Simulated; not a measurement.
Reactions of F$_{2}$H$_{5}$NO$_{2}$Si$_{2}$, SMILES `O[SiH](F)N[SiH](O)F`.

Isolated molecules relaxed with PBE0-D4/def2-TZVP; ΔE leaves out vibrations. CCSD(T)/CBS is the MP2 limit (def2-TZVPP, def2-QZVPP) plus CCSD(T) − MP2 in def2-TZVPP, frozen cores. This one scheme is used for every species. Double bonds are as drawn, so ΔE can hold a change between cis and trans. Each species was taken in one conformer, which may not be the lowest.

(1) Order these by ΔE at CCSD(T)/CBS, lowest first. (Estimate.)
A. `O[Si@@H](F)N[Si@@H](O)F` → `N[SiH](O)F` + `O[Si]F`
B. `O[Si@@H](F)N[Si@@H](O)F` + `C=N` → `C=N[SiH](O)F` + `N[SiH](O)F`
C. `O[Si@@H](F)N[Si@@H](O)F` + `O[SiH2][SiH2]F` → `O[SiH](F)[SiH2]F` + `O[SiH2]N[SiH](O)F`
D. `O[Si@@H](F)N[Si@@H](O)F` + `O[SiH2]/C=C\[SiH2]O` → `O[SiH2]/C=C\[SiH](O)F` + `O[SiH2]N[SiH](O)F`

Largest T1 diagnostic: 0.015, for `O[Si]F`.

Answers

(1) D (+3.9 kJ/mol), C (+17.9 kJ/mol), B (+32.1 kJ/mol), A (+223.6 kJ/mol).

Wall times of runs on species here: PBE0-D4/def2-TZVP vibrational analysis (5 runs), 11 s to 5.1 min each. They ran on 2 to 4 threads of various AMD EPYC, Arm Neoverse and Intel Xeon processors (where recorded). Some shared hosts; development build.
